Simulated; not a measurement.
All-electron atom: K V in [Ne] 3s2 3p3 (the NIST ground configuration).

Method: scalar-relativistic Kohn-Sham, SCAN, spin-polarised, spherical densities, finite nucleus; open shells are filled with parallel spins first; meta-GGA in the generalised Kohn-Sham scheme; Fermi nuclear charge, rms radius 3.4349 fm; computed with a radial shooting solver on a logarithmic mesh with Libxc functionals.

Energy parts (hartree):
part                       energy
total                  -597.12330
kinetic                 600.87670
electron-nucleus      -1387.55156
Hartree                 221.52631
exchange-correlation    -31.97475

Orbitals (lengths in bohr, moments of r in powers of bohr; <r^-3> diverges for s and p1/2):
| orbital | occ. | eigenvalue (hartree) | <1/r> | <r> | <r^-3> | <r^4> |
|---|---|---|---|---|---|---|
| 1s up | 1 | -132.4992 | 18.71 | 0.08107 | - | 0.0002022 |
| 1s down | 1 | -132.4505 | 18.71 | 0.08105 | - | 0.0002019 |
| 2s up | 1 | -15.55116 | 3.827 | 0.3854 | - | 0.05536 |
| 2s down | 1 | -15.52378 | 3.823 | 0.3852 | - | 0.05469 |
| 2p up | 3 | -12.79678 | 3.717 | 0.3486 | 156.6 | 0.04765 |
| 2p down | 3 | -12.74355 | 3.713 | 0.3487 | 156.0 | 0.04704 |
| 3s up | 1 | -3.43411 | 1.192 | 1.167 | - | 3.700 |
| 3s down | 1 | -3.17120 | 1.178 | 1.181 | - | 3.949 |
| 3p up | 3 | -2.73040 | 1.098 | 1.234 | 19.30 | 4.920 |

The highest occupied level is 3p up at -74.298 eV. The electron density at the nucleus is 5216 e/bohr^3 (large components only). The spin density at the nucleus is 0.370 e/bohr^3 (1s -1.090, 2s 0.813, 3s 0.646). For comparison, the ionisation energy in NIST's Atomic Spectra Database is 82.7 eV (semi-empirical). In exact Kohn-Sham theory the highest level is minus the ionisation energy, but local and semilocal functionals leave it too shallow, through self-interaction and a potential that decays too fast; potentials with the right tail come closer. Summed over all electrons, <r^2> = 9.687 bohr^2, which gives a Langevin (diamagnetic) susceptibility term of -7.67 x 10^-6 cm^3/mol. The density falls to 0.001 e/bohr^3 at r = 2.70 bohr.

Empty levels of this run are not shown, since the potential may be unsettled where no density lies.

Cost: the calculation behind this took 1.9 s of wall time on one thread (processor not recorded).
